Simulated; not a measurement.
Species: V III. Configuration: [Ar] 3d3 (the NIST ground configuration).

All-electron calculation, non-relativistic Kohn-Sham, PW91, spin-polarised, spherical densities, point nucleus; open shells are filled with parallel spins first. Program: a radial shooting solver on a logarithmic mesh with Libxc functionals.

Energy parts (eV):
total: -25663.861
kinetic: 25641.631
electron-nucleus: -60491.806
Hartree: 10406.821
exchange-correlation: -1220.508

Orbitals (lengths in bohr, moments of r in powers of bohr; r(max) is where P^2 peaks):
orbital  occ.  eigenvalue (eV)   r(max)   <1/r>      <r>       <r^4>
1s up       1        -5343.439  0.04410   22.52  0.06705  0.00009303
1s down     1        -5343.457  0.04410   22.52  0.06705  0.00009303
2s up       1        -611.8031   0.2582   4.732   0.3112     0.02297
2s down     1        -610.7391   0.2580   4.738   0.3108     0.02283
2p up       3        -518.7080   0.2090   4.675   0.2753     0.01785
2p down     3        -517.9017   0.2089   4.681   0.2748     0.01771
3s up       1         -86.7706   0.8263   1.470   0.9560       1.796
3s down     1         -83.7841   0.8264   1.468   0.9572       1.813
3p up       3         -61.5425   0.8476   1.348    1.017       2.573
3p down     3         -58.5894   0.8478   1.344    1.020       2.635
3d up       3         -22.5635   0.8829   1.017    1.298       10.86
3d down     0         -19.8319   0.8889  0.9969    1.337       12.50

The highest occupied level is 3d up at -22.563 eV. Virial ratio -V/T = 2.00087. Spin moment in Bohr magnetons: 3.

Cost: the calculation behind this needed 0.12 s of wall time on one thread (processor not recorded).
